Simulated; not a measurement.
All-electron atom: Cm in [Rn] 5f7.5 6d1 7s1.5 (fractional occupations, a model configuration).

All-electron calculation, Dirac Kohn-Sham, PBEsol, spin-unpolarised, spherical densities, finite nucleus; open shells are shared between the two j in proportion to 2j + 1; Fermi nuclear charge, rms radius 5.8153 fm. Program: a radial shooting solver on a logarithmic mesh with Libxc functionals.

Energy parts (hartree):
part                       energy
total                 -31331.8914
kinetic                39245.2320
electron-nucleus      -81682.4175
Hartree                11615.9918
exchange-correlation    -510.6977

Orbitals (lengths in bohr, moments of r in powers of bohr; r(max) is where P^2 peaks):
orbital     occ.  eigenvalue (hartree)    r(max)      <r^2>
1s1/2          2             -4715.641  0.007514  0.0002320
2s1/2          2             -895.3150   0.04548   0.003392
2p1/2          2             -865.7965   0.03202   0.002310
2p3/2          4             -691.7290   0.04148   0.003469
3s1/2          2             -229.1083    0.1286    0.02197
3p1/2          2             -215.3836    0.1187    0.01962
3p3/2          4             -174.8321    0.1374    0.02569
3d3/2          4             -152.9705    0.1052    0.01916
3d5/2          6             -144.9431    0.1102    0.02076
4s1/2          2             -59.81884    0.2856     0.1010
4p1/2          2             -53.50118    0.2810     0.1000
4p3/2          4             -42.69871    0.3168     0.1266
4d3/2          4             -32.62116    0.3038     0.1245
4d5/2          6             -30.66321    0.3139     0.1328
4f5/2          6             -17.38934    0.2642     0.1232
4f7/2          8             -16.86065    0.2685     0.1272
5s1/2          2             -13.54954    0.5865     0.4218
5p1/2          2             -11.00527    0.6004     0.4532
5p3/2          4              -8.31007    0.6732     0.5741
5d3/2          4              -4.56693    0.7192     0.7094
5d5/2          6              -4.16486    0.7426     0.7604
6s1/2          2              -1.97041     1.238      2.053
6p1/2          2              -1.22306     1.345      2.582
6p3/2          4              -0.79731     1.553      3.583
5f5/2    3.21429              -0.19371    0.9141      1.948
7s1/2        1.5              -0.15341     3.327      17.66
5f7/2    4.28571              -0.14421    0.9330      2.137
6d3/2        0.4              -0.06394     2.256      13.47
6d5/2        0.6              -0.04646     2.434      16.74

The highest occupied level is 6d5/2 at -1.264 eV. Summed over all electrons, <r^2> = 96.76 bohr^2, which gives a Langevin (diamagnetic) susceptibility term of -76.6 x 10^-6 cm^3/mol. The electron density at the nucleus is 8.659e+06 e/bohr^3.

Time and hardware: the calculation behind this took 0.28 s on one thread (processor not recorded).
